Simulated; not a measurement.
## Counterpoise correction, worked out

The pair of C₂H₄ (SMILES C=C, atoms 1–6) and SiH₃F (SMILES [SiH3]F, atoms 7–11), both closed shells, in one local arrangement (a lower one may exist), relaxed at PBE0-D4/def2-TZVP:

```
11
angstrom
C -0.2237 -0.8587 -1.5152
C -0.1993 0.4540 -1.6849
H -1.0126 -1.3409 -0.9480
H 0.5408 -1.5025 -1.9374
H 0.5864 0.9409 -2.2530
H -0.9675 1.0930 -1.2628
Si 0.2966 0.2426 1.9221
F -1.2549 0.2091 1.5227
H 0.9192 -1.0442 1.5369
H 0.3685 0.4296 3.3922
H 0.9464 1.3771 1.2274
```

Computed with an electronic-structure code (basis: def2-TZVPPD); correlated methods freeze the cores.

CCSD(T) total energies in eV:

| system | geometry | basis functions | energy |
| --- | --- | --- | --- |
| pair | pair | all | -12764.72036 |
| C₂H₄ | as in the pair | all (partner as ghosts) | -2134.50612 |
| SiH₃F | as in the pair | all (partner as ghosts) | -10630.14638 |
| C₂H₄ | as in the pair | its own | -2134.49584 |
| SiH₃F | as in the pair | its own | -10630.13342 |
| C₂H₄ | free (PBE0-D4 minimum) | its own | -2134.49514 |
| SiH₃F | free (PBE0-D4 minimum) | its own | -10630.13473 |

Work out the interaction energy with and without the counterpoise correction, the superposition error, and the binding energy from the relaxed fragments.

Without correction: -12764.72036 − (-2134.49584) − (-10630.13342) = -0.09110 eV.
With correction (each fragment in the whole basis): -12764.72036 − (-2134.50612) − (-10630.14638) = -0.06786 eV = -1.56 kcal/mol.
The superposition error is the difference, 0.02324 eV, 26 % of the uncorrected value: each fragment borrows its partner's functions.
Deformation from the free shapes: -0.00070 eV for C₂H₄ and 0.00131 eV for SiH₃F (a small negative value is possible, since the free shapes are minima of another method).
Binding energy from relaxed fragments: -0.06786 + (-0.00070) + 0.00131 = -0.06725 eV = -1.55 kcal/mol (electronic, without zero-point energy; negative means bound). For comparison, the corrected interaction energy by CCSD(T) at an estimated basis limit (MP2 extrapolated from triple and quadruple zeta, plus CCSD(T) − MP2 in triple zeta) is -0.079 eV; triple zeta with the correction binds less.

No T1 diagnostic of these runs exceeds 0.012.

For scale, one of the runs: CCSD(T)/def2-TZVPPD, 281 basis functions, launched by `dft run in.yaml --threads 4 --pin off --events-out ev --progress --plain --max-ram 9574MiB`. Time: 52 s of wall clock on 4 CPU threads of an Intel Xeon 6975P-C; the host was shared. Peak host memory: 8.4 GiB.
